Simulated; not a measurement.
Program: an electronic-structure code. Geometries: PBE0-D4/def2-TZVP. ΔE: electronic, gas phase. CCSD(T)/CBS is the MP2 limit (def2-TZVPP, def2-QZVPP) plus CCSD(T) − MP2 in def2-TZVPP, frozen cores. This one scheme is used for every species. Functionals use def2-TZVPP. Elements past krypton have def2 core potentials. For Sn outer-core shells are correlated without core-valence functions, which leaves a few kJ/mol of doubt a bond. Each species was taken in one conformer, which may not be the lowest.

Consider the substitution at a C–Sn bond: `[NH2][SnH2][CH2][SiH3]` + `O=CO` → `O=COC[SiH3]` + `[NH2][SnH3]`.

`[NH2][SnH2][CH2][SiH3]`:

Z-matrix (Å, degrees):
```
Sn
C 1 2.160
N 1 2.032 2 112.7
H 1 1.707 2 110.1 3 117.7
H 1 1.707 2 110.0 3 -117.6
Si 2 1.863 1 112.6 3 2.1
H 2 1.093 1 107.9 3 124.0
H 2 1.093 1 108.1 3 -119.8
H 3 1.012 1 113.8 2 -61.5
H 3 1.012 1 113.8 2 61.9
H 6 1.490 2 112.0 1 179.2
H 6 1.489 2 110.5 1 -60.5
H 6 1.489 2 110.5 1 58.9
```

`O=CO`:

Cartesian coordinates in Å:
```
O 1.010 0.537 -0.690
C -0.049 0.382 -0.160
O -0.419 -0.708 0.516
H -0.867 1.117 -0.157
H 0.325 -1.328 0.491
```

`O=COC[SiH3]`:

```xyz
11

O    -1.049   -0.911    1.808
C    -0.722   -1.600    0.887
O    -0.453   -1.184   -0.349
C    -0.568    0.231   -0.585
Si    1.087    1.117   -0.328
H    -0.597   -2.692    0.930
H    -0.899    0.329   -1.620
H    -1.335    0.651    0.070
H     1.587    0.881    1.048
H     2.080    0.608   -1.309
H     0.868    2.570   -0.552
```

`[NH2][SnH3]`:

Z-matrix (Å, degrees):
```
Sn
N 1 2.032
H 1 1.717 2 113.4
H 1 1.704 2 105.9 3 -120.4
H 1 1.704 2 105.9 3 120.4
H 2 1.012 1 112.9 3 -61.0
H 2 1.012 1 112.9 3 60.8
```

```csv
species,r2SCAN-D4 energy (Eh)
`[NH2][SnH2][CH2][SiH3]`,-602.09975
`O=CO`,-189.75270
`O=COC[SiH3]`,-519.70991
`[NH2][SnH3]`,-272.10781
```

Q: Work out ΔE.

A: ΔE = (-519.70991) + (-272.10781) − (-602.09975) − (-189.75270) = 0.03473 Eh = +91.2 kJ/mol. CCSD(T)/CBS gives +102.2 kJ/mol.

Largest T1 diagnostic among the species: 0.016.

The D4 term adds +5.2 kJ/mol with B3LYP and +3.1 kJ/mol with PBE0; it sums over pairs of atoms, weighted by their polarisabilities, and B3LYP, whose exchange is more repulsive, gets the larger term. From PBE to PBE0 (25 % exact exchange), in def2-TZVPP and without D4, ΔE moves by +3.9 kJ/mol. In def2-TZVPP, CCSD(T) changes the Hartree–Fock value by +16.2 kJ/mol (the triples alone add +1.2 kJ/mol) and MP2 changes it by +27.4 kJ/mol.

B3LYP here is the variant with VWN-RPA as its local correlation; programs differ in this.

Wall-clock times of runs on species here (5 to 13 atoms): PBE0-D4/def2-TZVPP single point (4 runs), 1 to 4.2 s each on 2 to 4 threads; r2SCAN-D4/def2-TZVPP single point (4 runs), 1.5 to 7 s each on 2 to 4 threads; MP2/def2-QZVPP single point (3 runs), 7.5 to 32 s each on 2 to 4 threads; CCSD(T)/def2-TZVPP single point (4 runs), 11 s to 6 min each on 2 to 4 threads; PBE0-D4/def2-TZVP vibrational analysis (2 runs), 51 to 56 s each on 2 threads; CCSD(T)/def2-QZVPP single point, 8 min on 2 threads. They ran on various AMD EPYC and Arm Neoverse processors (where recorded). Some hosts were shared, so the times are rough. The program was a development build.
